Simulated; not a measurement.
The gradient vanishes at this geometry of OsH4.

```xyz
5

Os     0.2941     0.2757    -0.3699
H      1.5931    -0.6110     0.1756
H     -0.6115     1.6035     0.0661
H     -1.2045    -0.0651     0.0395
H     -0.0712    -1.2031     0.0887
```
Charge 0, spin multiplicity 3.

Q: Is this stationary point a minimum or a saddle point for PBE/def2-TZVP with def2 ECPs, unrestricted as run? Give the evidence from the Hessian.

A: Minimum. Modes (cm⁻¹): 143, 415, 685, 799, 991, 1898, 2023, 2225, 2229. At this level the state lies 23.0 kcal/mol above the end found at multiplicity 1. At this point <S²> = 2.01. Spin–orbit coupling is left out, which matters for heavy atoms.
